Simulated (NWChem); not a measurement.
System: BH$_{2}$OCl$_{2}$F; SMILES of its parts FB(Cl)Cl.O

Excerpt of the output:

```
             Northwest Computational Chemistry Package (NWChem) 7.3.0
             --------------------------------------------------------

 C1  symmetry detected

                             Geometry "geometry" -> ""
                             -------------------------

 Output coordinates in angstroms (scale by  1.889725989 to convert to a.u.)

  No.       Tag          Charge          X              Y              Z
 ---- ---------------- ---------- -------------- -------------- --------------
    1 B                    5.0000     0.22297193     0.03971053     0.18299416
    2 F                    9.0000     1.11256461     0.03262165     1.20237532
    3 Cl                  17.0000    -0.67570408     1.57577112    -0.04581503
    4 Cl                  17.0000    -0.75588324    -1.49710257     0.03039482
    5 O                    8.0000     1.24410951    -0.09785803    -1.14748126
    6 H                    1.0000     1.10206428    -1.00042924    -1.48118218
    7 H                    1.0000     2.15410292    -0.04621937    -0.81317276

 Effective nuclear repulsion energy (a.u.)     285.6107724206

                                 NWChem DFT Module
                                 -----------------

 Summary of "ao basis" -> "ao basis" (spherical)
 ------------------------------------------------------------------------------
       Tag                 Description            Shells   Functions and Types
 ---------------- ------------------------------  ------  ---------------------
 B                         6-311++g**               10       22   5s4p1d
 F                         6-311++g**               10       22   5s4p1d
 Cl                        6-311++g**               14       30   7s6p1d
 O                         6-311++g**               10       22   5s4p1d
 H                         6-311++g**                5        7   4s1p

            General Information
            -------------------
          SCF calculation type: DFT
          Wavefunction type:  closed shell.
          No. of atoms     :     7
          No. of electrons :    58
           Alpha electrons :    29
            Beta electrons :    29
          Charge           :     0
          Spin multiplicity:     1
          Use of symmetry is: off; symmetry adaption is: off
          Maximum number of iterations: 150
          AO basis - number of functions:   140
                     number of shells:    68
          Convergence on energy requested:  1.00D-06
          Convergence on density requested:  1.00D-05
          Convergence on gradient requested:  5.00D-04

              XC Information
              --------------
                         B3LYP Method XC Potential
                     Hartree-Fock (Exact) Exchange  0.200
                        Slater Exchange Functional  0.800 local
                    Becke 1988 Exchange Functional  0.720 non-local
              Lee-Yang-Parr Correlation Functional  0.810
                  VWN I RPA Correlation Functional  0.190 local

             Grid Information
             ----------------
          Grid used for XC integration:  medium
          Radial quadrature: Mura-Knowles
          Angular quadrature: Lebedev.
          Tag              B.-S. Rad. Rad. Pts. Rad. Cut. Ang. Pts.
          ---              ---------- --------- --------- ---------
          B                   0.85       49          12.0       434
          F                   0.50       49          11.0       434
          Cl                  1.00       88          13.0       590
          O                   0.60       49          11.0       434
          H                   0.35       45          13.0       434
          Grid pruning is: on
          Number of quadrature shells:   413
          Spatial weights used:  Erf1

      Superposition of Atomic Density Guess
      -------------------------------------

 Sum of atomic energies:       -1118.67480712

      Non-variational initial energy
      ------------------------------

 Total energy =   -1120.107263
 1-e energy   =   -2114.547241
 2-e energy   =     708.829206
 HOMO         =      -0.417318
 LUMO         =       0.019247

     ---------------------------------------------
      Total Density - Mulliken Population Analysis
     ---------------------------------------------

    Atom       Charge   Shell Charges
 -----------   ------   -------------------------------------------------------
    1 B    5     4.50   1.13  0.86  0.24  0.59  0.75  0.16  0.33  0.06  0.13  0.24
    2 F    9     9.31   1.08  0.92  1.21  1.10  2.55  0.85  1.72 -0.15  0.04  0.00
    3 Cl  17    17.26   0.78  1.19  0.91  1.08  0.99  1.04  7.42 -1.50  1.06  3.14  1.35 -0.05 -0.15  0.01
    4 Cl  17    17.30   0.78  1.19  0.91  1.08  0.99  1.05  7.42 -1.50  1.06  3.15  1.37 -0.05 -0.14  0.01
    5 O    8     8.50   1.08  0.91  0.97  1.00  2.21  0.74  1.60 -0.11  0.08  0.01
    6 H    1     0.58   0.20  0.26  0.06  0.00  0.05
    7 H    1     0.56   0.20  0.26  0.06 -0.02  0.05

   convergence    iter        energy       DeltaE   RMS-Dens  Diis-err
 ---------------- ----- ----------------- --------- --------- ---------
 d= 0,ls=0.0,diis     1  -1121.6707665487 -1.41D+03  1.41D-02  2.09D+00
 d= 0,ls=0.0,diis     2  -1121.6622256170  8.54D-03  1.05D-02  1.38D+00
 d= 0,ls=0.0,diis     3  -1121.7664058416 -1.04D-01  2.71D-03  2.94D-01
 d= 0,ls=0.0,diis     4  -1121.7898081408 -2.34D-02  7.19D-04  1.01D-02
 d= 0,ls=0.0,diis     5  -1121.7905807444 -7.73D-04  2.06D-04  1.12D-03
  Resetting Diis
 d= 0,ls=0.0,diis     6  -1121.7906831943 -1.02D-04  3.92D-05  1.22D-05
 d= 0,ls=0.0,diis     7  -1121.7906840164 -8.22D-07  3.24D-05  4.34D-06
 d= 0,ls=0.0,diis     8  -1121.7906835408  4.76D-07  1.74D-05  9.89D-06
 d= 0,ls=0.0,diis     9  -1121.7906844199 -8.79D-07  1.59D-06  2.57D-08

         Total DFT energy =    -1121.790684419851
      One electron energy =    -2117.614358702371
           Coulomb energy =      790.689931884278
    Exchange-Corr. energy =      -80.477030022387
 Nuclear repulsion energy =      285.610772420630

 Numeric. integr. density =       57.999994509695

                       DFT Final Molecular Orbital Analysis
                       ------------------------------------

 Vector   27  Occ=2.000000D+00  E=-3.356168D-01
              MO Center= -6.3D-01, -6.4D-01,  2.7D-02, r^2= 3.1D+00
   Bfn.  Coefficient  Atom+Function         Bfn.  Coefficient  Atom+Function
  ----- ------------  ---------------      ----- ------------  ---------------
    92      0.444961  4 Cl pz                95      0.285694  4 Cl pz
    83     -0.275099  4 Cl pz                62      0.227022  3 Cl pz
    89      0.205481  4 Cl pz                53     -0.141120  3 Cl pz
    60      0.135458  3 Cl px                65      0.136121  3 Cl pz
    36     -0.126244  2 F  s                 90      0.125462  4 Cl px

 Vector   28  Occ=2.000000D+00  E=-3.161822D-01
              MO Center= -6.3D-01,  9.0D-01, -3.3D-02, r^2= 2.8D+00
   Bfn.  Coefficient  Atom+Function         Bfn.  Coefficient  Atom+Function
  ----- ------------  ---------------      ----- ------------  ---------------
    62      0.481061  3 Cl pz                65      0.320326  3 Cl pz
    53     -0.297577  3 Cl pz                92     -0.243609  4 Cl pz
    59      0.223432  3 Cl pz                95     -0.176584  4 Cl pz
    83      0.150288  4 Cl pz                60     -0.134413  3 Cl px
    89     -0.112937  4 Cl pz                14     -0.097305  1 B  s

 Vector   29  Occ=2.000000D+00  E=-3.040279D-01
              MO Center= -6.5D-01,  3.8D-01,  6.3D-03, r^2= 3.6D+00
   Bfn.  Coefficient  Atom+Function         Bfn.  Coefficient  Atom+Function
  ----- ------------  ---------------      ----- ------------  ---------------
    60      0.338646  3 Cl px                61      0.278926  3 Cl py
    91      0.255961  4 Cl py                90     -0.235932  4 Cl px
    63      0.220387  3 Cl px                51     -0.207202  3 Cl px
    64      0.198943  3 Cl py                94      0.188084  4 Cl py
    52     -0.172387  3 Cl py                82     -0.157964  4 Cl py

 Vector   30  Occ=0.000000D+00  E=-5.525918D-02
              MO Center=  2.1D+00, -7.0D-01, -1.3D+00, r^2= 5.7D+00
   Bfn.  Coefficient  Atom+Function         Bfn.  Coefficient  Atom+Function
  ----- ------------  ---------------      ----- ------------  ---------------
   137     -0.724678  7 H  s                118      0.700540  5 O  s
   130     -0.633807  6 H  s                136     -0.506980  7 H  s
   129     -0.436751  6 H  s                114      0.426091  5 O  s
    14      0.336475  1 B  s                110      0.195008  5 O  s
    17     -0.187917  1 B  pz               135     -0.152589  7 H  s

 Vector   31  Occ=0.000000D+00  E= 1.193958D-03
              MO Center=  1.8D+00, -8.1D-01, -1.3D+00, r^2= 8.6D+00
   Bfn.  Coefficient  Atom+Function         Bfn.  Coefficient  Atom+Function
  ----- ------------  ---------------      ----- ------------  ---------------
   130      1.784949  6 H  s                137     -1.706713  7 H  s
   136     -0.757233  7 H  s                129      0.689542  6 H  s
    96     -0.438353  4 Cl s                 14      0.385948  1 B  s
   121      0.312461  5 O  pz               119      0.299977  5 O  px
   120      0.285965  5 O  py                10     -0.267439  1 B  s

 Vector   32  Occ=0.000000D+00  E= 2.132843D-02
              MO Center= -5.4D-01,  5.5D-01,  1.1D-02, r^2= 1.5D+01
   Bfn.  Coefficient  Atom+Function         Bfn.  Coefficient  Atom+Function
  ----- ------------  ---------------      ----- ------------  ---------------
    14      4.943912  1 B  s                 66     -2.126724  3 Cl s
    96     -1.215543  4 Cl s                130     -1.134471  6 H  s
    68      0.650150  3 Cl py               137     -0.607514  7 H  s
    98     -0.535905  4 Cl py                17     -0.532557  1 B  pz
    15     -0.438386  1 B  px                11     -0.403290  1 B  px

[...]
```

Level: B3LYP/6-311++G** (spherical d). Coordinates come from a PBE0/def2-SVP optimisation. B3LYP is NWChem's, with the RPA form of VWN correlation.

Problem. Write an input that gives this output.

Solution. This is not unique; one that fits is the input that was run:
```
start job
memory heap 200 mb stack 900 mb global 1100 mb
geometry units angstroms noautoz
  B      0.211647     0.034637     0.183883
  F      1.019277    -0.003523     1.268706
  Cl    -0.655582     1.583440    -0.077990
  Cl    -0.763304    -1.489536    -0.079946
  O      1.332064    -0.081768    -1.066288
  H      1.209956    -0.975227    -1.430964
  H      2.213677    -0.045841    -0.661338
end
basis spherical
  * library 6-311++g**
end
dft
  xc b3lyp
  iterations 150
  mulliken
end
task dft energy
```
